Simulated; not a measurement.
C7H6O5SW⁻, that is W(SMe2)(CO)5 with one electron more. Total charge -1; doublet. Geometry PBE-D4/def2-SVP, that of the neutral singlet; atoms count from 1.

| atom | x (Å) | y (Å) | z (Å) |
| --- | --- | --- | --- |
| W1 | 0.4326 | 0.6653 | 0.9720 |
| S2 | 0.4659 | -0.4978 | -1.3555 |
| C3 | -0.9883 | 0.1048 | -2.2789 |
| C4 | -0.0507 | -2.2294 | -1.1003 |
| H5 | -1.9096 | -0.0157 | -1.6774 |
| H6 | -1.0696 | -0.4447 | -3.2367 |
| H7 | -0.8178 | 1.1782 | -2.4811 |
| H8 | -1.0018 | -2.2734 | -0.5357 |
| H9 | -0.1528 | -2.7314 | -2.0820 |
| H10 | 0.7487 | -2.7198 | -0.5151 |
| C11 | 0.4077 | 1.5646 | 2.7653 |
| O12 | 0.3819 | 2.0837 | 3.8088 |
| C13 | 2.3868 | 1.2792 | 0.6869 |
| O14 | 3.4839 | 1.6304 | 0.5422 |
| C15 | -1.5088 | 0.0339 | 1.2208 |
| O16 | -2.6068 | -0.3349 | 1.3415 |
| C17 | 1.1210 | -1.0641 | 1.8584 |
| O18 | 1.5114 | -2.0369 | 2.3623 |
| C19 | -0.2307 | 2.4106 | 0.0971 |
| O20 | -0.6029 | 3.3976 | -0.3925 |

In the def2 sets W takes a core potential; there is no spin–orbit coupling. The highest occupied level of the charge -1 doublet lies above zero (up to 1.10 eV). By energy differences its removal costs 0.47 eV (vertical, to the charge 0 singlet, at PBE0-D4/def2-SVP); self-interaction error and the lack of diffuse functions both raise the level.

Problem. Estimate the Mulliken populations from the PBE0/def2-SVP orbitals of the program.

Solution. 
```tsv
atom	charge (e)	spin (α − β)	d electrons
W1	-0.58	0.01	5.50
S2	-0.03	0.01	–
C3	-0.15	0.02	–
C4	-0.15	0.02	–
H5	0.10	0.00	–
H6	0.05	0.00	–
H7	0.10	0.00	–
H8	0.10	0.00	–
H9	0.05	0.00	–
H10	0.10	0.00	–
C11	0.02	0.00	–
O12	-0.19	-0.02	–
C13	0.09	0.15	–
O14	-0.18	0.06	–
C15	0.09	0.18	–
O16	-0.20	0.07	–
C17	0.08	0.18	–
O18	-0.19	0.07	–
C19	0.08	0.18	–
O20	-0.19	0.07	–
```
Mulliken values and Mayer orders depend strongly on the basis.

Problem. Where does the spin sit?

Solution. Summed by element: W 0.01, S 0.01, C 0.73, H -0.01, O 0.26, of 1 unpaired in all. Largest on single atoms: C19 0.18, C17 0.18, C15 0.18.

Problem. And the Mayer bond orders between bonded heavy atoms (over 0.3)?

Solution. W1–S2 0.36 (2.60 Å); W1–C11 1.05 (2.01 Å); W1–C13 0.95 (2.07 Å); W1–C15 0.99 (2.06 Å); W1–C17 0.97 (2.06 Å); W1–C19 0.97 (2.06 Å); S2–C3 0.98 (1.82 Å); S2–C4 0.98 (1.82 Å); C11–O12 2.21 (1.17 Å); C13–O14 2.22 (1.16 Å); C15–O16 2.17 (1.16 Å); C17–O18 2.19 (1.16 Å); C19–O20 2.19 (1.16 Å).
